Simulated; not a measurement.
Reaction (silylene formation by 1,1-elimination): `BB[SiH](O)C=N` → `BBC=N` + `O[SiH]`

Computed with an electronic-structure code on PBE0-D4/def2-TZVP structures; ΔE is electronic, products minus reactants. CBS: MP2 limit from def2 TZ/QZ plus the TZ coupled-cluster correction, frozen cores. This one scheme is used for every species. Functionals use def2-TZVPP. One conformer a species, not always the lowest.

(1) Is it downhill or uphill in electronic energy at CCSD(T)/CBS, and by how much? (An estimate is asked.)

(2) What do these levels give: PBE0-D4, ωB97M-V, B2PLYP, r2SCAN, HF/def2-TZVPP, MP2/def2-TZVPP, CCSD(T)/def2-TZVPP, HF/def2-QZVPP, MP2/def2-QZVPP, SCS-MP2/def2-QZVPP, HF/CBS(def2), MP2/CBS(def2)? (Estimate.)

Largest T1 diagnostic among the species: 0.016.

## Answers

(1) The calculation gave: Uphill: ΔE = +183.1 kJ/mol.

(2) The calculation gave: PBE0-D4 197.0, ωB97M-V 176.3, B2PLYP 171.5, r2SCAN 197.6, HF/def2-TZVPP 162.0, MP2/def2-TZVPP 189.3, CCSD(T)/def2-TZVPP 177.5, HF/def2-QZVPP 161.2, MP2/def2-QZVPP 192.3, SCS-MP2/def2-QZVPP 180.5, HF/CBS(def2) 161.1, MP2/CBS(def2) 194.9 kJ/mol.

The D4 term adds +16.2 kJ/mol with B3LYP and +9.0 kJ/mol with PBE0; it sums over pairs of atoms, weighted by their polarisabilities, and B3LYP, whose exchange is more repulsive, gets the larger term. In def2-TZVPP, CCSD(T) changes the Hartree–Fock value by +15.5 kJ/mol (the triples alone add +3.2 kJ/mol) and MP2 changes it by +27.3 kJ/mol.

B3LYP here is the variant with VWN-RPA as its local correlation; programs differ in this.

Wall times of runs on species here (4 to 13 atoms): PBE0-D4/def2-TZVPP single point (3 runs), 0.3 to 4.2 s each on 2 to 4 threads; CCSD(T)/def2-QZVPP single point, 8.5 s on 4 threads; PBE0-D4/def2-TZVP relaxation (3 runs), 2.1 to 77 s each on 2 to 4 threads; CCSD(T)/def2-TZVPP single point (3 runs), 1 s to 16 min each on 2 to 4 threads. They ran on various Arm Neoverse processors. The hosts were shared, so the times are rough. The program was a development build.
